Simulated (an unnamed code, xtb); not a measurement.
Relaxing a trial structure of C2H4F3Si+

The starting geometry of this gas-phase singlet was built from a drawn formula by distance geometry and a force field; its bonds are those of `C[Si](F)(F)[CH+]F`.

```xyz
10

C    -2.6752    1.6139    0.5719
C    -1.4586   -0.2582   -1.4959
F    -3.1562   -1.1435    0.5161
F    -0.7695   -0.3246    1.1908
F    -1.5071    0.6872   -2.4064
Si   -2.0191   -0.0313    0.2109
H    -3.5733    1.8447   -0.0658
H    -1.9497    2.4088    0.4195
H    -3.0118    1.6838    1.6522
H    -1.0299   -1.1919   -1.8902
```

Predict what becomes of its bonds when it is optimised with r2SCAN-D4/def2-SVP.

It keeps its bonds, and is `C[Si](F)(F)[CH+]F`.

The energy falls by 0.72 eV over 8 steps:

| step | E − E(last) (eV) |
| --- | --- |
| 1 | 0.721 |
| 2 | 0.159 |
| 3 | 0.018 |
| 4 | 0.008 |
| 5 | 0.000 |
| 6 | 0.000 |
| 7 | 0.000 |
| 8 | 0.000 |

Final geometry (Å):

```yaml
atoms:
  - { symbol: C, position_ang: [-2.7318, 1.6880, 0.6289] }
  - { symbol: C, position_ang: [-1.4370, -0.2965, -1.5114] }
  - { symbol: F, position_ang: [-3.1028, -1.1967, 0.3597] }
  - { symbol: F, position_ang: [-0.6985, -0.3694, 1.0388] }
  - { symbol: F, position_ang: [-1.4562, 0.5769, -2.4097] }
  - { symbol: Si, position_ang: [-2.0763, 0.0282, 0.3311] }
  - { symbol: H, position_ang: [-3.6123, 1.8943, -0.0009] }
  - { symbol: H, position_ang: [-1.9666, 2.4620, 0.4553] }
  - { symbol: H, position_ang: [-3.0508, 1.7653, 1.6831] }
  - { symbol: H, position_ang: [-1.0181, -1.2631, -1.8717] }
```

From the same start GFN2-xTB ends elsewhere, at `C[C@H](F)[Si+](F)F`.

The end wasn't checked by frequencies. Run with the unnamed code, 12 s on 2 threads of Intel(R) Xeon(R) 6975P-C (Granite Rapids) (shared host).
